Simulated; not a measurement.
Al2(mu-NH2)2(F)4 (Al2F4H4N2), SMILES [F][Al]([NH2])[F].[NH2][Al]([F])[F] (of the two monomers; the molecule is their bridged dimer), neutral, multiplicity 1.

Coordinates come from a B3LYP-D3(BJ)/def2-SVP optimisation. The isomer is the one that the SMILES or the coordinates give; other isomers of the formula were not compared. Other conformers were not sampled.

Two levels are set side by side: PBE/def2-SVPD and CAM-B3LYP/def2-SVPD. Energy differences of separate SCF runs at the same geometry; the states with an electron removed or added have multiplicity 2 and 2. Differences are taken from unrounded values.

| quantity | CAM-B3LYP |
|---|---|
| vertical ionisation energy (eV) | 12.57 |
| vertical singlet–triplet gap (eV) | 8.29 |

Task: What does PBE give, and how far is it from CAM-B3LYP? (Estimate from the structure and the level; the computed values follow.)

Result: 
```csv
quantity,PBE,PBE minus CAM-B3LYP
vertical ionisation energy (eV),11.30,-1.27
vertical singlet–triplet gap (eV),6.92,-1.36
```
